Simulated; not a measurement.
# Reading a saddle point

A first-order saddle point of BSiH7O2, singlet, PBE0-D4/def2-TZVP, with one imaginary mode of 1170i cm⁻¹:

B1  (-0.194, 0.702, -0.076)
H2  (0.981, 1.437, -0.025)
O3  (-0.786, 0.844, -1.333)
O4  (-0.935, 0.993, 1.085)
H5  (1.059, 0.406, -0.042)
Si6  (0.387, -1.432, -0.046)
H7  (-1.328, 1.635, -1.370)
H8  (-0.415, 1.183, 1.866)
H9  (1.198, -1.949, -1.181)
H10  (-0.995, -1.968, -0.112)
H11  (1.029, -1.852, 1.233)
(Å)

Computed with an electronic-structure code (basis: def2-TZVPP and def2-QZVPP); correlated methods freeze the cores. Extrapolation: Hartree–Fock as exp(−7.88 √X), correlation as X^−2.97.

Question: Which contacts change along the imaginary mode, and what lies on either side? (A judgement: the text doesn't fix the answer.)

Answer: Computed: The step is BH₃O₂ ([OH][BH][OH]) + SiH₄ → BSiH₅O₂ ([OH][B]([OH])[SiH3]) + H₂, with the molecules in contact on both sides. Shortening one way: B1–Si6, H2–H5; lengthening the same way: B1–H2, H5–Si6.
```tsv
pair	one side (Å)	saddle (Å)	other side (Å)
B1–Si6	4.09	2.21	2.04
H2–H5	3.30	1.03	0.75
B1–H2	1.20	1.39	4.05
H5–Si6	1.48	1.96	3.81
```

Question: Which side is lower, and how far does the saddle lie above each? (An estimate is asked for; the value comes from the calculation.)

Answer: The calculation gives: The side with B1–H2, H5–Si6 short is lower by 11.19 kcal/mol; the saddle lies 61.57 kcal/mol above it and 50.38 kcal/mol above the other (CCSD(T) at an estimated basis limit (MP2 extrapolated from triple and quadruple zeta, plus CCSD(T) − MP2 in triple zeta); electronic energies).

T1 diagnostic: at most 0.014.

Labels in which every atom is bracketed show which atoms are joined, not bond orders.

For scale, one of the runs: CCSD(T)/def2-TZVPP, 233 basis functions, launched by `dft run in.yaml --threads 4 --pin off --events-out ev --progress --plain --max-ram 9574MiB`. Hardware: 4 CPU threads of an Arm Neoverse V1, shared host. Wall time 94 s; peak host memory 4.2 GiB.
